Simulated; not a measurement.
Consider the formal exchange of groups at a Zn–C bond: `C/C(F)=[CH]\[ZnH]` + `FCOC(F)F` → `FC(F)[O][ZnH]` + `C/C(F)=C/CF`.

Isolated molecules relaxed with PBE0-D4/def2-TZVP; ΔE leaves out vibrations. CCSD(T)/CBS is the MP2 limit (def2-TZVPP, def2-QZVPP) plus CCSD(T) − MP2 in def2-TZVPP, frozen cores. Double bonds are as drawn, so ΔE can hold a change between cis and trans. Functionals use def2-TZVPP. B3LYP here is the variant with VWN-RPA as its local correlation; programs differ in this. Scalar relativity is left out up to krypton. Each species was taken in one conformer, which may not be the lowest.

Problem. Is it downhill or uphill in electronic energy at CCSD(T)/CBS, and by how much? (Best estimate.)

Solution. The calculation gave: Downhill: ΔE = -1.14 eV.

Problem. What do these levels give: PBE-D4, r2SCAN-D4, PBE0-D4, ωB97M-V, PBE, B3LYP, HF/def2-TZVPP, CCSD/def2-TZVPP, HF/def2-QZVPP, MP2/def2-QZVPP, MP2/CBS(def2), CCSD/CBS(def2)? (Best estimate.)

Solution. The calculation gave: PBE-D4 -1.05, r2SCAN-D4 -1.09, PBE0-D4 -1.07, ωB97M-V -1.08, PBE -1.06, B3LYP -1.14, HF/def2-TZVPP -1.20, CCSD/def2-TZVPP -1.12, HF/def2-QZVPP -1.22, MP2/def2-QZVPP -1.13, MP2/CBS(def2) -1.14, CCSD/CBS(def2) -1.17 eV.

Largest T1 diagnostic among the species: 0.015.

In def2-TZVPP, CCSD(T) changes the Hartree–Fock value by +0.11 eV (the triples alone add +0.03 eV) and MP2 changes it by +0.11 eV.

Wall times of runs on species here (7 to 12 atoms): PBE-D4/def2-TZVPP single point (4 runs), 1.6 to 3.4 s each; B97M-V/def2-TZVPP single point (3 runs), 6 to 12 s each; MP2/def2-QZVPP single point (2 runs), 13 to 29 s each; CCSD(T)/def2-TZVPP single point (2 runs), 2.4 to 5.3 min each. They ran on 4 threads of various Arm Neoverse processors. The hosts were shared with other jobs. The program was a development build.
